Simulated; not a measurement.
# Energy profile

The step: C₂H₉NSi (CN(C)[SiH3]) + SiH₄O ([OH][SiH3]) → Si₂H₆O ([SiH3][O][SiH3]) + C₂H₇N (CNC); bonds formed: Si1–O9, N2–H8; bonds broken: Si1–N2, H8–O9 (atoms numbered as in the saddle structure below).

Si1  (-0.528, 1.436, -0.112)
N2  (0.843, 0.203, -0.100)
C3  (1.354, -0.120, -1.429)
C4  (1.900, 0.507, 0.861)
H5  (-1.534, 1.161, -1.155)
H6  (-0.952, 1.853, 1.237)
H7  (0.248, 2.614, -0.646)
H8  (0.052, -0.558, 0.304)
O9  (-1.195, -0.635, 0.695)
Si10  (-2.457, -1.636, 0.605)
H11  (2.075, -0.938, -1.361)
H12  (0.529, -0.434, -2.070)
H13  (1.844, 0.746, -1.881)
H14  (2.429, 1.424, 0.583)
H15  (1.463, 0.634, 1.852)
H16  (2.616, -0.317, 0.897)
H17  (-2.636, -2.215, -0.766)
H18  (-3.730, -0.933, 0.945)
H19  (-2.320, -2.792, 1.542)
(Å)

Electronic energies by CCSD(T) at an estimated basis limit (MP2 extrapolated from triple and quadruple zeta, plus CCSD(T) − MP2 in triple zeta), on PBE0-D4/def2-TZVP structures; C2H13NOSi2, singlet; no counterpoise correction. Basis: def2-TZVPP and def2-QZVPP; cores frozen in the correlated methods. Extrapolation: Hartree–Fock as exp(−7.88 √X), correlation as X^−2.97.

Question: Give the profile in kcal/mol, counted from the separated reactants. (An estimate is asked for; the value comes from the calculation.)

Answer: The calculation gives:
```csv
point,kcal/mol
"separated: C2H9NSi (linked as [CH3][N]([CH3])[SiH3]; Si1, N2, C3, C4, H5, H6, H7, H11, H12, H13, H14, H15, H16; singlet) + SiH4O (linked as [OH][SiH3]; H8, O9, Si10, H17, H18, H19; singlet)",0.00
start structure,-8.16
saddle,8.73
end structure,-20.22
"separated: Si2H6O (linked as [SiH3][O][SiH3]; Si1, H5, H6, H7, O9, Si10, H17, H18, H19; singlet) + C2H7N (linked as [CH3][NH][CH3]; N2, C3, C4, H8, H11, H12, H13, H14, H15, H16; singlet)",-14.27
```

T1 diagnostic: at most 0.012.

The step is the kind of ligand exchange by which a precursor binds to a hydroxyl group, or is hydrolysed, in atomic layer deposition of oxides.

For scale, one of the runs: CCSD(T)/def2-TZVPP, 390 basis functions, launched by `dft run in.yaml --threads 4 --pin off --events-out ev --progress --plain --max-ram 41984MiB --backend cuda --devices 0, --max-vram 37GiB`. Time: 2 min of wall clock on 4 CPU threads of an AMD EPYC 7R13 and a share of one NVIDIA H100; the host was shared. Peak host memory: 1.7 GiB.
